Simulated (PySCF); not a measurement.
Here is a job for PySCF.
```python
from pyscf import gto, scf, mcscf
import numpy

mol = gto.M(
    atom='''
Si    0.77738911   -0.55299322    0.96550536
Cl    1.02838231    1.16393524    2.00873972
Si   -0.52752810   -0.26491051   -0.89650329
O    -0.07650755    1.01014273   -1.80172749
O    -2.09789483   -0.08045876   -0.50954635
O    -0.40382236   -1.58331866   -1.84301267
H     0.23323099   -1.52017306    1.92952420
H     2.13752627   -1.02614136    0.66894454
H    -0.32197911    1.89246245   -1.54162162
H    -2.66099350   -0.84120411   -0.41044114
H     0.25746007   -1.61211333   -2.52671845
''',
    basis='sto-3g',
    verbose=3,
)

mf = scf.RHF(mol)
mf.kernel()
mc = mcscf.CASSCF(mf, 8, 8)
mc.fix_spin_(ss=0.0)
mc.kernel()
occ = numpy.linalg.eigvalsh(mc.fcisolver.make_rdm1(mc.ci, mc.ncas, mc.nelecas))[::-1]
ss = mc.fcisolver.spin_square(mc.ci, mc.ncas, mc.nelecas)[0]
print('natural occupations', occ.round(4), ' <S^2>', round(ss, 4))
```

Task: Estimate the SCF-reference Mulliken (on the basis functions themselves) charges in atom order that PySCF with CASSCF(8,8)/STO-3G returns for this input.

Result: Si1 0.55, Cl2 -0.41, Si3 1.12, O4 -0.52, O5 -0.53, O6 -0.53, H7 -0.13, H8 -0.13, H9 0.20, H10 0.19, H11 0.19

Task: What is the computed nuclear repulsion energy (CASSCF(8,8)/STO-3G)?

Result: 467.0642 Eh

Task: Predict the natural occupations of the active orbitals from CASSCF(8,8)/STO-3G.

Result: 1.99, 1.98, 1.98, 1.97, 0.03, 0.02, 0.02, 0.01

Task: What SCF-reference dipole moment does CASSCF(8,8)/STO-3G give?

Result: 2.67 D

Task: What total energy does CASSCF(8,8)/STO-3G give?

Result: -1250.396523 Ha

Task: Give the SCF-reference HOMO energy at the level CASSCF(8,8)/STO-3G.

Result: -8.11 eV
